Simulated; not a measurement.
Input (B3LYP-D3(BJ)/def2-TZVP):

Input:
```yaml
crystal:
  periodic: [false, false, false]
  atoms:
    - {symbol: Ga, position_ang: [1.64701054, -0.00697002, -0.01317477]}
    - {symbol: Ga, position_ang: [-1.60965782, 0.00465251, -0.02046743]}
    - {symbol: Cl, position_ang: [0.02441035, 1.59999426, -0.01508761]}
    - {symbol: H, position_ang: [2.37635449, -0.01127248, 1.35324717]}
    - {symbol: H, position_ang: [2.38256228, -0.00791941, -1.37626808]}
    - {symbol: Cl, position_ang: [0.01296524, -1.60231267, -0.01867497]}
    - {symbol: H, position_ang: [-2.34508625, 0.00589933, 1.34270082]}
    - {symbol: H, position_ang: [-2.33899431, 0.00863818, -1.38688401]}
basis:
  gaussian:
    orbitals: def2-TZVP
hamiltonian:
  xc: b3lyp
  dispersion: d3bj
relax: {f_tol: 0.002, max_steps: 150}
```

Output:

```
Functional definition: B3LYP
integrals: 0.18 GiB planned
1508 factors; their error is unknown
mean field: 1.57 GiB planned
mean field evaluation 1: about -129871.8492 eV, gradient 3.8e1 eV
mean field evaluation 2: about -129871.6395 eV, gradient 5.0e1 eV
mean field evaluation 4: about -129873.5819 eV, gradient 6.8e-1 eV
mean field evaluation 8: about -129873.9366 eV, gradient 1.4e-1 eV
mean field -129873.93663036 eV, -4772.7791394496 hartree, gradient 7.3e-5 eV, S^2 0.000000; 0 other end points of the search recorded, 0 dependent functions left out
the calculation of the forces begins
reference -129873.93693020 eV, -4772.7791504687 hartree; 50, 50 occupied and 144, 144 virtual orbitals, 1508 factors
relax step   1: F+E_penalty+E_count = -129874.38132671 eV  Δ(F+E_penalty+E_count) = +0.000e0 eV  max|allowed force component| = 1.285e0 eV/Å  Δτ_max = 0.0000 Å  (24 SCF iters, accepted)
these checks for a lower state are left out or cut short: starts, cluster_reference, orbital_swaps, neighbouring_geometries, increment
integrals: 0.17 GiB planned
1508 factors; their error is unknown
mean field: 1.58 GiB planned
mean field evaluation 16: about -129873.7661 eV, gradient 6.6e-2 eV
mean field -129874.11911912 eV, -4772.7858457878 hartree, gradient 6.8e-6 eV, S^2 0.000000; 0 other end points of the search recorded, 0 dependent functions left out
the calculation of the forces begins
reference -129874.11941526 eV, -4772.7858566708 hartree; 50, 50 occupied and 144, 144 virtual orbitals, 1508 factors
relax step   2: F+E_penalty+E_count = -129874.55941900 eV  Δ(F+E_penalty+E_count) = -1.781e-1 eV  max|allowed force component| = 6.273e-1 eV/Å  Δτ_max = 0.0874 Å  (28 SCF iters, accepted)
these checks for a lower state are left out or cut short: starts, cluster_reference, orbital_swaps, neighbouring_geometries, increment
integrals: 0.17 GiB planned
1508 factors; their error is unknown
mean field: 1.58 GiB planned
mean field -129874.15745664 eV, -4772.7872546659 hartree, gradient 7.7e-5 eV, S^2 0.000000; 0 other end points of the search recorded, 0 dependent functions left out
the calculation of the forces begins
reference -129874.15775147 eV, -4772.7872655007 hartree; 50, 50 occupied and 144, 144 virtual orbitals, 1508 factors
relax step   3: F+E_penalty+E_count = -129874.59246693 eV  Δ(F+E_penalty+E_count) = -3.305e-2 eV  max|allowed force component| = 5.608e-2 eV/Å  Δτ_max = 0.0477 Å  (26 SCF iters, accepted)
these checks for a lower state are left out or cut short: starts, cluster_reference, orbital_swaps, neighbouring_geometries, increment
integrals: 0.17 GiB planned
1508 factors; their error is unknown
mean field: 1.58 GiB planned
mean field -129874.15807704 eV, -4772.7872774650 hartree, gradient 7.1e-5 eV, S^2 0.000000; 0 other end points of the search recorded, 0 dependent functions left out
the calculation of the forces begins
reference -129874.15837123 eV, -4772.7872882765 hartree; 50, 50 occupied and 144, 144 virtual orbitals, 1508 factors
relax step   4: F+E_penalty+E_count = -129874.59352616 eV  Δ(F+E_penalty+E_count) = -1.059e-3 eV  max|allowed force component| = 1.036e-2 eV/Å  Δτ_max = 0.0190 Å  (26 SCF iters, accepted)
these checks for a lower state are left out or cut short: starts, cluster_reference, orbital_swaps, neighbouring_geometries, increment
integrals: 0.17 GiB planned
1508 factors; their error is unknown
mean field: 1.58 GiB planned
mean field evaluation 32: about -129873.8056 eV, gradient 2.0e-1 eV
mean field -129874.15802484 eV, -4772.7872755468 hartree, gradient 5.1e-5 eV, S^2 0.000000; 0 other end points of the search recorded, 0 dependent functions left out
the calculation of the forces begins
reference -129874.15831899 eV, -4772.7872863567 hartree; 50, 50 occupied and 144, 144 virtual orbitals, 1508 factors
relax step   5: F+E_penalty+E_count = -129874.59356524 eV  Δ(F+E_penalty+E_count) = -3.909e-5 eV  max|allowed force component| = 2.969e-3 eV/Å  Δτ_max = 0.0024 Å  (20 SCF iters, accepted)
these checks for a lower state are left out or cut short: starts, cluster_reference, orbital_swaps, neighbouring_geometries, increment
integrals: 0.17 GiB planned
1508 factors; their error is unknown
mean field: 1.58 GiB planned
mean field -129874.15807753 eV, -4772.7872774832 hartree, gradient 1.3e-5 eV, S^2 0.000000; 0 other end points of the search recorded, 0 dependent functions left out
the calculation of the forces begins
reference -129874.15837172 eV, -4772.7872882944 hartree; 50, 50 occupied and 144, 144 virtual orbitals, 1508 factors
relax step   6: F+E_penalty+E_count = -129874.59356773 eV  Δ(F+E_penalty+E_count) = -2.481e-6 eV  max|allowed force component| = 4.833e-4 eV/Å  Δτ_max = 0.0005 Å  (20 SCF iters, accepted)
integrals: 0.17 GiB planned
1508 factors; their error is unknown
mean field: 1.58 GiB planned
mean field -129874.15807753 eV, -4772.7872774832 hartree, gradient 1.3e-5 eV, S^2 0.000000; 1 other end points of the search recorded, 0 dependent functions left out
the calculation of the forces begins
reference -129874.15837172 eV, -4772.7872882944 hartree; 50, 50 occupied and 144, 144 virtual orbitals, 1508 factors
Total energy: -129874.59386191 eV, -4772.8032922638 hartree
Atom 0 at     1.709561    -0.007201    -0.013031 Å, force    -0.000008    -0.000003    -0.000001 eV/Å
Atom 1 at    -1.672170     0.004878    -0.020615 Å, force     0.000008     0.000005    -0.000001 eV/Å
Atom 2 at     0.024720     1.686339    -0.014975 Å, force    -0.000004    -0.000387     0.000000 eV/Å
Atom 3 at     2.314256    -0.010964     1.415936 Å, force    -0.000080    -0.000000     0.000482 eV/Å
Atom 4 at     2.320751    -0.007782    -1.439238 Å, force    -0.000079     0.000001    -0.000483 eV/Å
Atom 5 at     0.012672    -1.688662    -0.018763 Å, force     0.000003     0.000387     0.000001 eV/Å
Atom 6 at    -2.283280     0.005460     1.405626 Å, force     0.000079    -0.000002     0.000483 eV/Å
Atom 7 at    -2.276946     0.008642    -1.449549 Å, force     0.000081    -0.000001    -0.000483 eV/Å
Dipole moment:    -0.000000    -0.000000     0.000007 e Å
```
